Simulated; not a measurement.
Input:

Input:
```yaml
crystal:
  periodic: [false, false, false]
  atoms:
    - {symbol: F, position_ang: [0.66129131, 0.55969475, -0.91586189]}
    - {symbol: H, position_ang: [0.63578828, 0.50609220, -1.85111092]}
    - {symbol: O, position_ang: [-0.64788078, -0.54862392, 0.88881943]}
    - {symbol: H, position_ang: [-0.09629522, -1.12242228, 1.45431959]}
    - {symbol: H, position_ang: [-0.13496538, -0.11661944, 0.11449407]}
    - {symbol: H, position_ang: [-1.17310316, 0.08468821, 1.41449881]}
basis:
  gaussian:
    orbitals: def2-TZVPD
hamiltonian:
  xc: {name: PBE}
total_charge: 1
output: {forces: true}
```

**Question.** Predict the final energy.

**Answer.** -177.07870 Eh (PBE/def2-TZVPD). The basis has 116 functions.

It need not be the lowest isomer of its formula.
